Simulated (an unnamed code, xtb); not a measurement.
One start relaxed at several levels (xtb for GFN2-xTB, else the unnamed code in def2-TZVP; correlated levels with the program's default frozen cores; the unnamed code runs restricted): [Be(Me)]+ (intended: SMILES [Be+][CH3]), every atom displaced at random, sigma 0.20 A.

```xyz
5

Be     0.3956    -1.4455     0.0749
C      0.0978     0.0990     0.0407
H      0.4572     0.6824    -0.2676
H     -0.3037     0.3025     0.8288
H     -0.6470     0.3616    -0.6766
```
Charge +1, spin multiplicity 1.

Bonds are judged by distance (1.2 times the sum of covalent radii, 1.32 for bridging hydrogen, 1.5 where pieces are held stiffly; atoms across a flat four-ring of two O, N, S or halogen bridges, and doubly bridged s-block atoms, are not joined).

```
level     first stationary point  lowering from it (kcal/mol)  final structure  point group  Be–C bonds (Å)  C–H bonds (Å)  lowest mode (cm⁻¹)  rough cost (core-s, shared machine)
--------  ----------------------  ---------------------------  ---------------  -----------  --------------  -------------  ------------------  -----------------------------------
GFN2-xTB                 minimum                          0.0       same bonds          C3v           1.659          1.106                 451                                    -
HF                       minimum                          0.0       same bonds          C3v           1.674          1.085                 747                                    8
r2SCAN                   minimum                          0.0       same bonds          C3v           1.645          1.095                 659                                   30
MP2                      minimum                          0.0       same bonds          C3v           1.663          1.093                 692                                   20
CCSD(T)                  minimum                          0.0       same bonds          C3v           1.674          1.096                 694                                  100
```

MP2, CCSD(T): Frozen core orbitals: 1, fewer than the noble-gas cores hold.
